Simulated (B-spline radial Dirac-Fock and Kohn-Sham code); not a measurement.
Scattering functions of Hg⁴⁹⁺

System: mercury as Hg⁴⁹⁺ in the configuration [Ar] 3d10 4s2 4p1.

Input file task.json (cfg lists n, l and occupation; rrms is the nuclear radius in fm):

```json
{"items": [{
  "Z": 80,
  "q": 49,
  "cfg": [[1, 0, 2], [2, 0, 2], [2, 1, 6], [3, 0, 2], [3, 1, 6], [3, 2, 10], [4, 0, 2], [4, 1, 1]],
  "A": 202,
  "rrms": 5.4648,
  "do": ["scatter"],
  "s": [0.0, 0.04, 0.05, 0.06, 0.07, 0.09, 0.11, 0.14, 0.18, 0.22, 0.28, 0.35, 0.44, 0.55, 0.69, 0.87, 1.09, 1.37, 1.72, 2.15, 2.7, 3.39, 4.26],
  "pz": [0, 0.1, 0.14, 0.21, 0.3, 0.44, 0.64, 0.92, 1.3, 1.9, 2.8, 4.1, 5.9, 8.6, 12.0, 18.0, 26.0, 38.0, 55.0, 79.0, 110.0],
  "hv_scatter": [1000, 2000, 5000, 8047.8, 17479.3, 20000, 200000, 500000]
}]}
```

Run with: `python xray_run.py task.json out`

Level of theory: relativistic Hartree-Fock (Dirac-Fock) wave functions, averaged over the configuration; a B-spline atomic structure program. f₀ is the Fourier transform of the spherical electron density, S the Waller-Hartree incoherent function, and s = sin θ/λ. The electron scattering factor follows from the Mott-Bethe formula f_e = 0.023934 Å⁻¹·(Z − f₀)/s².

```csv
s (Å⁻¹),f₀,S,f_e (Å)
0,31.000,0.000,–
0.04,30.988,0.014,733.165
0.05,30.981,0.022,469.293
0.06,30.972,0.031,325.955
0.07,30.962,0.042,239.526
0.09,30.937,0.070,144.972
0.11,30.906,0.104,97.109
0.14,30.848,0.168,60.021
0.18,30.750,0.276,36.381
0.22,30.627,0.409,24.415
0.28,30.401,0.653,15.142
0.35,30.073,0.997,9.755
0.44,29.560,1.522,6.236
0.55,28.806,2.258,4.050
0.69,27.681,3.291,2.630
0.87,26.036,4.675,1.706
1.09,23.865,6.337,1.131
1.37,21.078,8.321,0.751
1.72,17.844,10.611,0.503
2.15,14.451,13.152,0.339
2.7,11.042,15.920,0.226
3.39,8.080,18.748,0.150
4.26,6.008,21.531,0.098
```

f₀ starts at the number of electrons, 31, and has fallen to half at s ≈ 2.02 Å⁻¹. The sum of ⟨r²⟩ over the electrons is 1.057 bohr². For an ion f_e diverges as s goes to zero, because of the net charge.

Values without a named source are computed, but for edge energies of neutral atoms, which are taken from tables.
